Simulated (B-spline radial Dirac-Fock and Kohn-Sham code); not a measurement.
## Db³⁺ 5f5/2: cross section and angular parameters

System: the Db³⁺ ion, configuration [Rn] 5f14 6d2 (predicted ground configuration); threshold 61.87 eV (orbital energy of the model). The computed values come from a radial finite-basis atomic code: Dirac-Hartree-Slater photoionisation with a Latter tail; cross sections with all multipoles, angular parameters from the dipole term and its interference with E2.

```
hν (eV)  σ (kb)      β       γ       δ
   71.1    3440  1.205   0.009   0.002
   78.8    5140  0.783   0.004   0.004
   87.3    7210  0.528  -0.001   0.005
    118   10800  0.317  -0.009   0.005
    134    9490  0.365  -0.013   0.004
    154    6470  0.483  -0.021   0.001
    170    4150  0.609  -0.033  -0.002
    186    2460  0.761  -0.054  -0.005
    201    1450  0.931  -0.088  -0.007
    228     515  1.318  -0.212  -0.003
    555     228  0.213   0.065   0.011
    800     184  0.619   0.007  -0.002
   1020     132  0.806  -0.025   0.004
 1253.6    92.0  0.927  -0.031   0.014
 1486.9    64.9  1.005  -0.014   0.024
   1770    43.9  1.066   0.024   0.037
   1840    40.0  1.077   0.036   0.040
   1940    35.2  1.091   0.055   0.045
   2000    32.7  1.098   0.066   0.047
   2110    28.6  1.109   0.088   0.052
 2984.4    11.2  1.145   0.285   0.086
   3400    7.70  1.144   0.381   0.101
   4950    2.41  1.108   0.716   0.154
 5414.7       ?      ?       ?       ?
   5780    1.45  1.081   0.877   0.181
   9990   0.209  0.943   1.501   0.310
  12000   0.105  0.887   1.718   0.368
  15000  0.0441  0.816   1.981   0.451
```

Question: Give the values at Cr Kα (5414.7 eV).

Answer: σ = 1.80 kb, β = 1.093, γ = 0.808, δ = 0.169.
